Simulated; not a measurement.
Reactions of BH$_{7}$OSi$_{2}$ (`B[SiH](O)[SiH3]`).

Program: an electronic-structure code. Geometries: PBE0-D4/def2-TZVP. ΔE: electronic, gas phase. CBS: MP2 limit from def2 TZ/QZ plus the TZ coupled-cluster correction, frozen cores. This one scheme is used for every species, atoms too. DFT in def2-TZVPP. Open shells (•) are unrestricted, without spin–orbit coupling. Spin–orbit coupling would lower the free atoms: a little for B, O, Si. Bonds to Ga are less sure, by a few kJ/mol each and by 10 to 20 or more in all where they break to atoms, as the def2 sets lack core-valence functions. Scalar relativity is left out up to krypton. Each species was taken in one conformer, which may not be the lowest.

| reaction | B2PLYP (eV) | CCSD/CBS(def2) (eV) | CCSD(T)/CBS(def2) (eV) |
| --- | --- | --- | --- |
| `B[SiH](O)[SiH3]` + CH₃NH₂ → `BNC` + `O[SiH2][SiH3]` | -1.88 | -1.80 | -1.81 |
| `B[SiH](O)[SiH3]` + `[CH3][AlH][SH]` → `[CH3][AlH][S][SiH3]` + `B[SiH2]O` | -0.58 | -0.61 | -0.61 |
| `B[SiH](O)[SiH3]` + `O[SiH3]` → `B[SiH]([SiH3])O[SiH3]` + H₂O | -0.17 | -0.24 | -0.24 |
| `B[SiH](O)[SiH3]` + `[NH2][GaH][SiH3]` → `[SiH3][NH][GaH][SiH3]` + `B[SiH2]O` | -0.55 | -0.56 | -0.53 |
| `B[SiH](O)[SiH3]` + HCl → `O[SiH]([SiH3])Cl` + BH₃ | -1.32 | -1.31 | -1.29 |
| `B[SiH](O)[SiH3]` + H–F → `B[SiH](O)F` + SiH₄ | -1.65 | -1.58 | -1.53 |
| `B[SiH](O)[SiH3]` + `[AlH2][O][SiH3]` → `[BH2][AlH][O][SiH3]` + `O[SiH2][SiH3]` | 0.15 | 0.12 | 0.14 |
| `B[SiH](O)[SiH3]` → `[SiH3]BO[SiH3]` | -1.53 | -1.46 | -1.45 |
| `B[SiH](O)[SiH3]` → B• + 7 H• + O• + 2 Si• | 35.83 | 35.94 | 36.30 |
| `B[SiH](O)[SiH3]` + `C=O` → `B[SiH](O)C=O` + SiH₄ | 0.03 | 0.07 | 0.06 |

Largest T1 diagnostic: 0.016, for `B[SiH](O)C=O`.

Wall-clock times of runs on species here (2 to 14 atoms): PBE0-D4/def2-TZVPP single point (23 runs), 0.15 to 6 s each; PBE0-D4/def2-TZVP vibrational analysis (19 runs), 0.8 s to 3.2 min each. They ran on 2 to 4 threads of various AMD EPYC, Arm Neoverse and Intel Xeon processors (where recorded). Some hosts were shared, so the times are rough. The program was a development build.
